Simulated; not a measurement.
Question: Cm31+, 65 electrons, occupied as [Kr] 4d10 4f14 5s2 5p3. All-electron calculation, Dirac Kohn-Sham, relativistic LDA (MacDonald-Vosko exchange, VWN5 correlation), spin-unpolarised, spherical densities, finite nucleus; open shells fill j = l - 1/2 first; Fermi nuclear charge, rms radius 5.8153 fm. Program: a radial shooting solver on a logarithmic mesh with Libxc functionals. Some entries of the table are withheld. Estimate them.

orbital  occ.  eigenvalue (eV)  <r> (bohr)  <r^2> (bohr^2)
1s1/2       2        -128245.8     0.01288       0.0002343
2s1/2       2        -25107.90     0.05316        0.003422
2p1/2       2        -24316.47         (1)        0.002332
2p3/2       4        -19653.12         (2)        0.003487
3s1/2       2        -7088.787         (3)         0.02209
3p1/2       2        -6721.735      0.1295         0.01971
3p3/2       4        -5630.340      0.1487         0.02572
3d3/2       4        -5048.129      0.1277         0.01914
3d5/2       6        -4830.129      0.1333         0.02072
4s1/2       2        -2481.030         (4)             (5)
4p1/2       2        -2311.533      0.2946         0.09889
4p3/2       4        -2014.639      0.3306          0.1241
4d3/2       4              (6)      0.3238          0.1206
4d5/2       6              (7)      0.3341          0.1281
4f5/2       6        -1332.302      0.3152          0.1149
4f7/2       8        -1316.979      0.3199          0.1182
5s1/2       2        -1160.493      0.5739          0.3671
5p1/2       2        -1087.017      0.5842          0.3817
5p3/2       1        -993.3131      0.6376          0.4542
5d3/2       0        -878.1252      0.6604             (8)
5d5/2       0        -860.7681      0.6745             (9)
6s1/2       0        -678.7251      0.9515           1.007

Answer: 
(1) 2p1/2 <r> (bohr): 0.04277
(2) 2p3/2 <r> (bohr): 0.05348
(3) 3s1/2 <r> (bohr): 0.1384
(4) 4s1/2 <r> (bohr): 0.2976
(5) 4s1/2 <r^2> (bohr^2): 0.1001
(6) 4d3/2 eigenvalue (eV): -1744.237
(7) 4d5/2 eigenvalue (eV): -1689.274
(8) 5d3/2 <r^2> (bohr^2): 0.4905
(9) 5d5/2 <r^2> (bohr^2): 0.5115

The run behind this took 0.15 s of wall time on one thread (processor not recorded).
